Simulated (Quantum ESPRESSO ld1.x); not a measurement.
ld1.x (Quantum ESPRESSO 7.5) input

```
 &input
    atom='Cm',
    iswitch=1,
    rel=1,
    lsd=1,
    dft='PZ',
    config='[Hg] 5f5 6p3',
    verbosity='high',
    prefix='ld1',
    max_out_wfc=37,
    file_charge='ld1.rho',
 /
```

Command: `OMP_NUM_THREADS=1 ld1.x < ld1.in > ld1.out`

Standard output:

```
     Program LD1 v.7.5 starts

     --------------------------- All-electron run ----------------------------

     scalar relativistic calculation

     atomic number is 96.00
     dft =PZ   lsd =1 sic =0 latt =0  beta=0.20 tr2=1.0E-14
     Exchange-correlation= PZ
                           (   1   1   0   0   0   0   0)
     mesh =2147 r(mesh) =  99.84828 a.u. xmin = -8.00 dx = 0.00800
     1 Ry =  13.60569312 eV, c = 137.03599908

     n l     nl                  e(Ry)          e(Ha)          e(eV)
     1 0     1S 1( 1.00)   -9481.533216252   -4740.766608126-129002.8312758
     2 0     2S 1( 1.00)   -1809.146136204    -904.573068102 -24614.6871438
     2 1     2P 1( 3.00)   -1479.635592237    -739.817796119 -20131.4678018
     3 0     3S 1( 1.00)    -469.300426947    -234.650213473  -6385.1575915
     3 1     3P 1( 3.00)    -378.857277318    -189.428638659  -5154.6158526
     4 0     4S 1( 1.00)    -128.708338826     -64.354169413  -1751.1661604
     4 1     4P 1( 3.00)     -99.233837632     -49.616918816  -1350.1451422
     3 2     3D 1( 5.00)    -305.871853580    -152.935926790  -4161.5985748
     5 0     5S 1( 1.00)     -35.651422523     -17.825711262   -485.0623143
     5 1     5P 1( 3.00)     -26.293834917     -13.146917458   -357.7458489
     4 2     4D 1( 5.00)     -71.503431960     -35.751715980   -972.8537525
     6 0     6S 1( 1.00)     -11.675122448      -5.837561224   -158.8481332
     5 2     5D 1( 5.00)     -16.949277076      -8.474638538   -230.6066625
     4 3     4F 1( 7.00)     -42.750311695     -21.375155848   -581.6476218
     5 3     5F 1( 5.00)      -8.241768145      -4.120884072   -112.1349682
     6 1     6P 1( 3.00)      -9.038013837      -4.519006919   -122.9684427
     1 0     1S 2( 1.00)   -9481.519032666   -4740.759516333-129002.6382983
     2 0     2S 2( 1.00)   -1809.134851590    -904.567425795 -24614.5336089
     2 1     2P 2( 3.00)   -1479.621642485    -739.810821243 -20131.2780058
     3 0     3S 2( 1.00)    -469.238852467    -234.619426234  -6384.3198281
     3 1     3P 2( 3.00)    -378.792901507    -189.396450753  -5153.7399751
     4 0     4S 2( 1.00)    -128.656303280     -64.328151640  -1750.4581808
     4 1     4P 2( 3.00)     -99.183672279     -49.591836140  -1349.4626078
     3 2     3D 2( 5.00)    -305.818298379    -152.909149189  -4160.8699191
     5 0     5S 2( 1.00)     -35.452368885     -17.726184443   -482.3540515
     5 1     5P 2( 3.00)     -26.051498421     -13.025749211   -354.4486929
     4 2     4D 2( 5.00)     -71.448727843     -35.724363921   -972.1094651
     6 0     6S 2( 1.00)     -11.270362844      -5.635181422   -153.3410982
     5 2     5D 2( 5.00)     -16.658556642      -8.329278321   -226.6512095
     4 3     4F 2( 7.00)     -42.679937053     -21.339968526   -580.6901260
     5 3     5F 2( 0.00)      -7.883254047      -3.941627023   -107.2571354
     6 1     6P 2( 0.00)      -8.651252298      -4.325626149   -117.7062839

     final scf error:  5.9E-16 reached in  31 iterations

     Etot =  -62389.878024 Ry,  -31194.939012 Ha, -848857.534379 eV
     Total magnetization:    8.00 Bohr mag.

     Ekin =   74937.908830 Ry,   37468.954415 Ha, 1019582.190816 eV
     Encl = -158676.002140 Ry,  -79338.001070 Ha,-2158896.991105 eV
     Eh   =   22330.593167 Ry,   11165.296583 Ha,  303823.197883 eV
     Exc  =    -982.377881 Ry,    -491.188940 Ha,  -13365.931973 eV

     normalization and overlap integrals

     s(1S/1S) =  1.000000  <r> =   0.0128  <r2> =    0.0002  r(max) =   0.0075
     s(1S/2S) = -0.060418
     s(1S/3S) = -0.026311
     s(1S/4S) = -0.013457
     s(1S/5S) = -0.006917
     s(1S/6S) = -0.003358
     s(2S/2S) =  1.000000  <r> =   0.0537  <r2> =    0.0034  r(max) =   0.0450
     s(2S/3S) = -0.017488
     s(2S/4S) = -0.008497
     s(2S/5S) = -0.004313
     s(2S/6S) = -0.002087
     s(2P/2P) =  1.000000  <r> =   0.0507  <r2> =    0.0032  r(max) =   0.0390
     s(2P/3P) = -0.012977
     s(2P/4P) = -0.006023
     s(2P/5P) = -0.002939
     s(2P/6P) = -0.001375
     s(3S/3S) =  1.000000  <r> =   0.1386  <r2> =    0.0220  r(max) =   0.1284
     s(3S/4S) = -0.006344
     s(3S/5S) = -0.003088
     s(3S/6S) = -0.001480
     s(3P/3P) =  1.000000  <r> =   0.1439  <r2> =    0.0241  r(max) =   0.1326
     s(3P/4P) = -0.005153
     s(3P/5P) = -0.002411
     s(3P/6P) = -0.001118
     s(4S/4S) =  1.000000  <r> =   0.2988  <r2> =    0.1007  r(max) =   0.2858
     s(4S/5S) = -0.002284
     s(4S/6S) = -0.001064
     s(4P/4P) =  1.000000  <r> =   0.3239  <r2> =    0.1191  r(max) =   0.3072
     s(4P/5P) = -0.001827
     s(4P/6P) = -0.000825
     s(3D/3D) =  1.000000  <r> =   0.1312  <r2> =    0.0201  r(max) =   0.1086
     s(3D/4D) = -0.003788
     s(3D/5D) = -0.001591
     s(5S/5S) =  1.000000  <r> =   0.6118  <r2> =    0.4182  r(max) =   0.5825
     s(5S/6S) = -0.000722
     s(5P/5P) =  1.000000  <r> =   0.6902  <r2> =    0.5343  r(max) =   0.6516
     s(5P/6P) = -0.000550
     s(4D/4D) =  1.000000  <r> =   0.3352  <r2> =    0.1292  r(max) =   0.3096
     s(4D/5D) = -0.001352
     s(6S/6S) =  1.000000  <r> =   1.2635  <r2> =    1.7701  r(max) =   1.1968
     s(5D/5D) =  1.000000  <r> =   0.7963  <r2> =    0.7178  r(max) =   0.7288
     s(4F/4F) =  1.000000  <r> =   0.3274  <r2> =    0.1249  r(max) =   0.2660
     s(4F/5F) = -0.000772
     s(5F/5F) =  1.000000  <r> =   1.0515  <r2> =    1.2806  r(max) =   0.8902
     s(6P/6P) =  1.000000  <r> =   1.4708  <r2> =    2.3995  r(max) =   1.3933
     s(1S/1S) =  1.000000  <r> =   0.0128  <r2> =    0.0002  r(max) =   0.0075
     s(1S/2S) = -0.060418
     s(1S/3S) = -0.026313
     s(1S/4S) = -0.013455
     s(1S/5S) = -0.006938
     s(1S/6S) = -0.003360
     s(2S/2S) =  1.000000  <r> =   0.0537  <r2> =    0.0034  r(max) =   0.0450
     s(2S/3S) = -0.017489
     s(2S/4S) = -0.008496
     s(2S/5S) = -0.004326
     s(2S/6S) = -0.002089
     s(2P/2P) =  1.000000  <r> =   0.0507  <r2> =    0.0032  r(max) =   0.0390
     s(2P/3P) = -0.012978
     s(2P/4P) = -0.006022
     s(2P/5P) = -0.002951
     s(2P/6P) = -0.001360
     s(3S/3S) =  1.000000  <r> =   0.1386  <r2> =    0.0220  r(max) =   0.1284
     s(3S/4S) = -0.006343
     s(3S/5S) = -0.003098
     s(3S/6S) = -0.001481
     s(3P/3P) =  1.000000  <r> =   0.1439  <r2> =    0.0241  r(max) =   0.1326
     s(3P/4P) = -0.005153
     s(3P/5P) = -0.002421
     s(3P/6P) = -0.001106
     s(4S/4S) =  1.000000  <r> =   0.2988  <r2> =    0.1007  r(max) =   0.2858
     s(4S/5S) = -0.002290
     s(4S/6S) = -0.001064
     s(4P/4P) =  1.000000  <r> =   0.3239  <r2> =    0.1191  r(max) =   0.3072
     s(4P/5P) = -0.001834
     s(4P/6P) = -0.000815
     s(3D/3D) =  1.000000  <r> =   0.1312  <r2> =    0.0201  r(max) =   0.1086
     s(3D/4D) = -0.003789
     s(3D/5D) = -0.001601
     s(5S/5S) =  1.000000  <r> =   0.6105  <r2> =    0.4165  r(max) =   0.5825
     s(5S/6S) = -0.000725
     s(5P/5P) =  1.000000  <r> =   0.6882  <r2> =    0.5311  r(max) =   0.6516
     s(5P/6P) = -0.000547
     s(4D/4D) =  1.000000  <r> =   0.3351  <r2> =    0.1291  r(max) =   0.3096
     s(4D/5D) = -0.001360
     s(6S/6S) =  1.000000  <r> =   1.2648  <r2> =    1.7759  r(max) =   1.1968
     s(5D/5D) =  1.000000  <r> =   0.7923  <r2> =    0.7107  r(max) =   0.7288
     s(4F/4F) =  1.000000  <r> =   0.3272  <r2> =    0.1247  r(max) =   0.2660
     s(4F/5F) = -0.000780
     s(5F/5F) =  1.000000  <r> =   1.0461  <r2> =    1.2712  r(max) =   0.8831
     s(6P/6P) =  1.000000  <r> =   1.4834  <r2> =    2.4439  r(max) =   1.3933

     ------------------------ End of All-electron run ------------------------
```

Run on one thread of a shared host, so times are rough (Intel(R) Xeon(R) Processor @ 2.60GHz): 0.82 s of CPU time, 2.1 s wall, 31 iterations on 2147 mesh points.
